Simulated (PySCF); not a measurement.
AtC: one state, many levels of theory

State: ²Π (doublet), unpaired electrons π ↑. Set-up: PySCF, scalar-relativistic core potentials, basis sets At aug-cc-pVDZ-PP with ECP60, C aug-cc-pVDZ. De refers to At + C in their high-spin ground configurations, without counterpoise correction. The functionals are run spin-unrestricted. A positive dipole means At(−)C(+). Levels whose curve was spin-contaminated or gave no clean fit are not listed.

```csv
Level,Re (Å),ωe (cm⁻¹),De (eV),μ (D)
UHF-CCSD,2.170,565,2.11,n/a
UHF-CCSD(T),2.173,568,2.35,n/a
PBE,2.161,578,3.20,-1.99
PW91,2.161,577,3.19,-1.98
r²SCAN,2.159,581,2.76,-1.84
PBE0,2.144,597,2.71,-1.81
r²SCAN0,2.147,594,2.41,-1.68
M06-2X,2.147,593,2.15,-1.48
ωB97X,2.135,606,2.35,-1.86
```

The bond length runs from 2.135 Å (ωB97X) to 2.173 Å (UHF-CCSD(T)). De spans 2.11 eV (UHF-CCSD, coupled cluster) to 3.20 eV (PBE, GGA).

Correlated steps freeze 5 core orbitals. Correlated levels converge slowly with the basis: in double zeta they bind strong bonds too weakly, by up to about 1 eV, and carry superposition errors of some tenths. These are scalar-relativistic numbers at best; spin–orbit coupling would shift them, the dissociation energy most. The state is the lowest determinant that a PBE0 search found; another state may lie lower at other levels.

The whole job (state search and all levels along the bond) took about 2.4 min on 1 thread of Intel Xeon 6975P-C (shared host), peak memory 0.69 GiB.
